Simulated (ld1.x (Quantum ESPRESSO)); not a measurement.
PBEsol ultrasoft dataset for Co (Z = 27), scalar-relativistic all-electron reference.

Input for ld1.x (Quantum ESPRESSO) 7.5:

```
&input
   title='Co', zed=27., rel=1, dft='PBESOL', iswitch=3,
   config='[Ar] 3d7 4s2 4p0',
   nld=3, rlderiv=1.85, eminld=-10.0, emaxld=5.0, deld=0.04
 /
 &inputp
   pseudotype=3, tm=.true., lloc=-1, rcloc=1.25,
   nlcc=.true., new_core_ps=.true.,
   which_augfun='PSQ', rmatch_augfun_nc=.true.,
   file_pseudopw='Co.UPF', file_wfcaegen='ae.wfc', file_wfcncgen='nc.wfc', file_beta='beta', file_chi='chi', file_wfcusgen='us.wfc'
 /
6
3S  1  0   2.00   0.00  1.20  1.40  0.0
4S  2  0   2.00   0.00  1.20  1.40  0.0
3P  2  1   6.00   0.00  1.15  1.25  0.0
4P  3  1   0.00   0.00  1.15  1.25  0.0
3D  3  2   7.00   0.00  1.40  1.70  0.0
3D  3  2   0.00   3.70  1.40  1.70  0.0
 &test
   configts(1)='3s2 3p6 3d7 4s2 4p0'
 /
```

Command:

```bash
ld1.x < Co.in > Co.out
```

The program printed (shortened: banner, matrices, multipoles, cross overlaps and the repeated all-electron block are left out):

```
[... start of the log left out ...]
     s(3S/3S) =  1.000000  <r> =   0.7743  <r2> =    0.6927  r(max) =   0.6648
     s(3P/3P) =  1.000000  <r> =   0.8165  <r2> =    0.7877  r(max) =   0.6816
     s(3D/3D) =  1.000000  <r> =   1.0715  <r2> =    1.5579  r(max) =   0.6648
     s(4S/4S) =  1.000000  <r> =   2.8807  <r2> =    9.6862  r(max) =   2.3202
     s(4P/4P) =  1.000000  <r> =   4.3669  <r2> =   23.2167  r(max) =   3.2113

     ------------------------ End of All-electron run ------------------------

     --------------------- Generating US pseudopotential ---------------------

      Generating local potential from pseudized AE potential:
      Matching radius rcloc =   1.2500

      Local pseudo, rcloc= 1.258 Estimated cut-off energy=    15.73 Ry

      Computing core charge for nlcc:

       r > 0.37 : true rho core
      Core charge pseudized with two Bessel functions
      Integrated core pseudo-charge :   7.22
      Wfc-us  3S rcutus= 1.390  Estimated cut-off energy=    28.55 Ry
      Wfc-us  4S rcutus= 1.390  Estimated cut-off energy=    58.81 Ry
      Wfc-us  3P rcutus= 1.258  Estimated cut-off energy=    52.70 Ry
      Wfc-us  4P rcutus= 1.258  Estimated cut-off energy=    96.10 Ry
      Wfc-us  3D rcutus= 1.698  Estimated cut-off energy=    40.61 Ry
      Wfc-us  3D rcutus= 1.698  Estimated cut-off energy=    36.69 Ry

     Q pseudized with Bessel functions
     Expected ecutrho=     340.7253 due to l1=  1   l2=  2

 %%%%%%%%%%%%%%%%%%%%%%%%%%%%%%%%%%%%%%%%%%%%%%%%%%%%%%%%%%%%%%%%%%%%%%%%%%%%%%
     Error in routine chargeps (1):
     negative rho
 %%%%%%%%%%%%%%%%%%%%%%%%%%%%%%%%%%%%%%%%%%%%%%%%%%%%%%%%%%%%%%%%%%%%%%%%%%%%%%

     stopping ...
```

The run stopped because the spherical valence density built from the smooth waves and the augmentation charge turned negative at some radius.

The run took about 0.17 s on one core of a shared server CPU.
